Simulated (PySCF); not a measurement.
**Structure elucidation problem**

Molecular formula: C₅H₈O₄. Simulated spectra:

¹H NMR (400 MHz, computed): δ 4.56 (q, 2H), 4.04 (s, 3H), 1.34 (t, 3H).

¹³C{¹H} NMR (computed): δ 164.7 (C), 163.6 (C), 64.9 (CH2), 54.9 (CH3), 16.1 (CH3).

PySCF 2.14 calculation with geometry from GFN2-xTB and NMR shieldings at PBE0/pcSseg-1/GIAO; no solvent model, a single conformation, rapidly exchanging positions averaged, non-relativistic Hamiltonian.

Shifts are taken against calculated references (same method and geometry level): TMS for ¹H (σ = 31.72 ppm), ¹³C (σ = 186.93 ppm).

**Question.** Which of these isomers gave the spectra?
A. O=C(O)[C@@H]1CCOCO1
B. COC(=O)[C@@H](C)OC=O
C. COC(=O)COC(C)=O
D. CCOC(=O)C(=O)OC
E. COC(=O)OC1COC1
F. O=C(O)C1COCOC1

**Answer.** D. 

- Rings plus π bonds: 2 (no ring in the answer).
- 5 carbon signals for 5 carbons: no two carbons are equivalent.
- Carbon types of the structure: 2 × C, 1 × CH2, 2 × CH3, which accounts for all hydrogens.
- δC 164.7, 163.6: ester carbonyl carbon; lone-pair donation from the attached heteroatom keeps it upfield of a ketone carbonyl.
- δC 64.9: sp3 CH2 bonded to O; the inductive effect lowers its shielding.
- δC 54.9: methyl carbon bonded to O; pulled downfield by the heteroatom.
- δH 4.56: hydrogen on an sp3 CH2 bonded to O; its carbon carries O, which withdraws density.
- δH 4.04: hydrogen on a methyl carbon bonded to O; its carbon carries O, which withdraws density.

The others: COC(=O)[C@@H](C)OC=O would give 4 signals for carbon-bound and other non-exchanging H, not 3; O=C(O)[C@@H]1CCOCO1 would give 7 signals for carbon-bound and other non-exchanging H, not 3; COC(=O)COC(C)=O has carbons computed at 177.3, 176.1, 65.9, 54.2, 22.9; COC(=O)OC1COC1 would give 4 carbon signals, not 5; O=C(O)C1COCOC1 would give 4 carbon signals, not 5.

Shifts are as computed. Against solution values, carbons near 30 ppm lie about +3 ppm off and those near 130 ppm about +5 ppm. Of 1211 compounds with measured shifts, 218 miss one by over three times the rms of a fit or turn the order of signals round; such compounds aren't used in these exercises. Multiplicities follow the n + 1 count of equivalent neighbours, as no J values were calculated; m marks all less simple cases, F and P coupling included.

Timing: 6 timed runs behind this (PBE0/pcSseg-1 NMR shielding; inputs of 17 atoms) took 26 s to 2.1 min of wall time each (median 1.8 min), on one thread of Intel Xeon at 2.5 GHz (where recorded). Some hosts were shared, so the times are rough.
